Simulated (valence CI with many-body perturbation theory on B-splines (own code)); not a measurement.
Results of a calculation; reference values are marked as such.
# Energy levels of Ra⁶⁷⁺

Level of theory: relativistic CI+MBPT: three valence electrons over a frozen Dirac-Fock core [Ar], radial functions for each j: 7 s, 7 p, 8 d, 6 f, 4 g, 1 h, with the one-electron correlation potential Σ1 (screened to all orders), the two-electron term Σ2, the three-electron term Σ3, Breit, model QED; selected single and double excitations, second order for the rest, scaled by the run's own slope (own B-spline code, finite nucleus).

No measured spectrum was set against this ion. As an estimate, large intervals hold to a few tenths of a per cent, small ones and those within an open d or f shell to about a per cent. The list stops below the first excitations out of the core. Only levels of the ground parity were solved; by the run's estimate the other parity begins above the list, which can be wrong where configurations are misplaced.

Levels 1 to 7 of 7, with energies above the lowest level, (3d3/2^3) J=3/2. "Leading %" is the weight of the configuration and term that name the level; weights of strongly mixed levels are sums over their largest components and can fall short, so below about 35 % the name and the second component can differ from the true leading terms, or belong to a minority configuration. In the jj column 3d3/2^4 stands for four electrons in 3d with j = 3/2.

| No. | Configuration | Term | J | E (eV) | Leading % | Leading jj | g |
| --- | --- | --- | --- | --- | --- | --- | --- |
| 1 | 3d3 | 2D | 3/2 | 0.00 | 43 | 3d3/2^3 (100 %) | 0.745 |
| 2 | 3d3 | 4F | 5/2 | 156.73 | 78 | 3d3/2^2 3d5/2 (100 %) | 1.051 |
| 3 | 3d3 | 4P | 3/2 | 164.21 | 38 | 3d3/2^2 3d5/2 (100 %) | 1.143 |
| 4 | 3d3 | 2H | 9/2 | 167.90 | 49 | 3d3/2^2 3d5/2 (100 %) | 1.015 |
| 5 | 3d3 | 2G | 7/2 | 169.21 | 51 | 3d3/2^2 3d5/2 (99 %) | 1.021 |
| 6 | 3d3 | 4P | 1/2 | 170.97 | 56 | 3d3/2^2 3d5/2 (100 %) | 1.763 |
| 7 | 3d3 | 2D | 5/2 | 202.02 | 51 | 3d3/2^2 3d5/2 (99 %) | 1.194 |

The ionisation energy to 3d2 3F_2 of the next ion comes out as 7895 eV (NIST: 7890 ± 40 eV (theoretical)). All 7 levels together are meant to be complete up to 293.28 eV.

The run behind this took 14 s (wall time) on one thread of Arm Neoverse V2. The host was shared, so the time is rough.
